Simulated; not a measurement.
Gas-phase reaction R1 → P1 + P2, each structure at its B3LYP-D3(BJ)/def2-TZVP stationary point, reached from a drawn start (curvature not checked).
R1, O4Ru (SMILES [O][Ru]([O])([O])[O]) (charge 0, multiplicity 1, Z-matrix in Å and degrees):
```
Ru
O 1 1.6785
O 1 1.6785 2 109.47
O 1 1.6785 2 109.47 3 -120.00
O 1 1.6785 2 109.47 3 120.00
```
P1, O3Ru (SMILES [O][Ru]([O])[O]) (charge 0, multiplicity 1):
```tsv
atom	x (Å)	y (Å)	z (Å)
Ru	0.0001	0.0000	-0.0002
O	-1.1035	-0.9615	-0.8129
O	1.0540	-0.6863	1.1050
O	0.0493	1.6479	-0.2919
```
P2: O atom, charge 0, multiplicity 3.

P less R. No zero-point or thermal terms; singlets are restricted closed shells; open shells are unrestricted; no spin–orbit coupling. The spin states of the d-block species are the ones drawn and need not be the lowest.

Correlated levels freeze the cores.

Programs: an electronic-structure code with Gaussian orbitals. No computed number here is a measurement. Elements past Kr take the def2 small-core potentials, without spin–orbit coupling.

Total energies in hartree:

| structure | PBE/def2-TZVPP | r2SCAN/def2-TZVPP | CCSD(T)/def2-QZVPP |
|---|---|---|---|
| R1 | -395.697860 | -395.842537 | -394.993978 |
| P1 | -320.497629 | -320.606521 | -319.853349 |
| P2 | -75.009672 | -75.058615 | -74.994067 |

Work out the reaction energy at each level in eV (1 hartree = 27.21139 eV), and say how far PBE/def2-TZVPP lies from CCSD(T)/def2-QZVPP.


- PBE/def2-TZVPP: (-320.497629) + (-75.009672) − (-395.697860) = 0.190559 hartree = 5.185 eV
- r2SCAN/def2-TZVPP: (-320.606521) + (-75.058615) − (-395.842537) = 0.177401 hartree = 4.827 eV
- CCSD(T)/def2-QZVPP: (-319.853349) + (-74.994067) − (-394.993978) = 0.146562 hartree = 3.988 eV
PBE/def2-TZVPP less CCSD(T)/def2-QZVPP: 1.197 eV. CCSD(T)/def2-QZVPP is the level counted from, the highest shown, and no exact or measured value.
